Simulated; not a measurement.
A nudged elastic band was laid between two geometries of CH3GeO (6 atoms, charge 1, multiplicity 1).

All numbers below come from RKS BLYP-D4/def2-SVP.

```yaml
movable_images: 9
climbing_image: yes
spring: 5.0 eV/Å²
optimiser: quadratic models (default)
start_path: through a guess of the saddle point
force_threshold: 0.05 eV/Å
iteration_limit: 60
end_points: relaxed
```

First end point:

```xyz
6
Properties=species:S:1:pos:R:3
O 0.532 -1.235 0.531
C -0.482 -0.961 -0.090
Ge 0.076 0.941 -0.135
H -1.293 -1.660 -0.413
H 1.236 1.239 -1.108
H -0.069 1.677 1.215
```

Last end point:

```xyz
6
Properties=species:S:1:pos:R:3
O -1.232 -0.449 -0.612
C -0.346 -1.023 -0.001
Ge 0.610 0.703 0.209
H -0.284 -2.113 0.244
H 1.282 1.223 -1.080
H -0.030 1.658 1.239
```

(1) Which bonds break or form, and what moves?

(2) What energy profile does the band end with?

(3) What is the geometry of the highest image?

(4) What are the harmonic wavenumbers there?

Answers

(1) No bond is made or broken. The dihedral O1–C2–Ge3–H6 goes from -74 to 74°. The two ends are copies of one structure, up to a mirror image or an exchange of like atoms.

(2) The run converged. The highest image is number 5 of 0 to 10, 0.246 eV above the ends, which have the same energy within 2 meV. A vibrational analysis at the climbing image gives one clearly imaginary mode, 134i cm⁻¹: a first-order saddle point. Limits of this set-up: the dipole of an ion depends on the origin.

```json
{"image": "0", "path coordinate (Å)": "0.00", "energy (eV)": "0.000", "dihedral O1–C2–Ge3–H6 (°)": "-74"}
{"image": "1", "path coordinate (Å)": "0.40", "energy (eV)": "0.050", "dihedral O1–C2–Ge3–H6 (°)": "-57"}
{"image": "2", "path coordinate (Å)": "0.80", "energy (eV)": "0.131", "dihedral O1–C2–Ge3–H6 (°)": "-41"}
{"image": "3", "path coordinate (Å)": "1.20", "energy (eV)": "0.196", "dihedral O1–C2–Ge3–H6 (°)": "-27"}
{"image": "4", "path coordinate (Å)": "1.60", "energy (eV)": "0.234", "dihedral O1–C2–Ge3–H6 (°)": "-13"}
{"image": "5", "path coordinate (Å)": "2.00", "energy (eV)": "0.246", "dihedral O1–C2–Ge3–H6 (°)": "0"}
{"image": "6", "path coordinate (Å)": "2.40", "energy (eV)": "0.234", "dihedral O1–C2–Ge3–H6 (°)": "13"}
{"image": "7", "path coordinate (Å)": "2.80", "energy (eV)": "0.196", "dihedral O1–C2–Ge3–H6 (°)": "27"}
{"image": "8", "path coordinate (Å)": "3.21", "energy (eV)": "0.131", "dihedral O1–C2–Ge3–H6 (°)": "41"}
{"image": "9", "path coordinate (Å)": "3.61", "energy (eV)": "0.050", "dihedral O1–C2–Ge3–H6 (°)": "57"}
{"image": "10", "path coordinate (Å)": "4.01", "energy (eV)": "0.000", "dihedral O1–C2–Ge3–H6 (°)": "74"}
```

(3) 
```xyz
6
Properties=species:S:1:pos:R:3:forces:R:3
O -0.513 -1.495 1.198 0.00 0.00 0.00
C -0.442 -1.110 0.078 0.00 0.00 0.00
Ge 0.350 0.898 -0.156 0.00 0.00 0.00
H -0.728 -1.647 -0.863 0.00 0.00 0.00
H 0.602 1.756 -1.443 0.00 0.00 0.00
H 0.731 1.598 1.186 0.00 0.00 0.00
```

(4) 134i, 183, 294, 340, 569, 800, 825, 1216, 1815, 1993, 2070, 2923 cm⁻¹.

Time of the run: 5.9 min on 1 thread of Arm Neoverse V2, with other jobs on the host, peak memory 0.16 GiB.
